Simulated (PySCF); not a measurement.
Gas-phase reaction: 2 GaH(CH₃)₂ → 2 GaH₃ + C₄H₈ (1-butene)

Energies from PySCF, thermal terms from the rigid-rotor harmonic-oscillator model, ideal gas at 1 bar. S°(298 K) at PBE0/def2-TZVP differs from the NASA 1993 table for C₄H₈ (1-butene) (-15 J/mol/K); whether the harmonic model or the table's entry is off was not settled. † marks an energy on the PBE0/def2-TZVP geometry and frequencies; other levels use their own. MP2 and CCSD(T) freeze the core. 6-31G* has spherical d functions here. All species are closed-shell singlets. B3LYP is the form with VWN-RPA correlation. Ga: all electrons, no relativistic terms. Methyl groups turn as free rotors in GaH(CH₃)₂. GaH(CH₃)₂, GaH₃: computed as isolated molecules; such fragments, hydroxides, amides, oligomers or adducts are transient or little studied in the gas. MP2 isn't extrapolated to the basis-set limit; its ΔH°(298 K) is 198.0 kJ in def2-SVP and 238.4 kJ in def2-TZVPP. CCSD(T) isn't extrapolated to the basis-set limit. The harmonic model lacks anharmonicity and excited electronic states, which grow with temperature; levels with a mode under 35 cm⁻¹ are left out. Internal rotation in C₄H₈ (1-butene) is treated as a harmonic vibration of one conformer, which makes the entropy rough.

| level | ΔE electronic, kJ | ΔH°(298 K), kJ | ΔS°(298 K), J/K | ΔG°(800 K), kJ |
|---|---|---|---|---|
| B3LYP/6-31G* | 213 | 190 | 91 | 117 |
| BLYP/def2-TZVP† | 207 | 187 | 90 | 116 |
| CCSD(T)/def2-SVP† | 194 | 174 | 90 | 103 |
| HF/6-31G* | 181 | 158 | 92 | 85 |
| M06-2X/def2-TZVP† | 252 | 232 | 90 | 161 |
| MP2/def2-SVP† | 218 | 198 | 90 | 127 |
| PBE/def2-SVP | 217 | 197 | 89 | 127 |
| r2SCAN/def2-TZVP† | 239 | 219 | 90 | 148 |
| LDA/def2-TZVP† | 252 | 232 | 90 | 161 |
| ωB97X-V/def2-TZVP† | 230 | 210 | 90 | 139 |
ΔH° is lowest at HF/6-31G* and highest at LDA/def2-TZVP†. No reference value is set beside these.
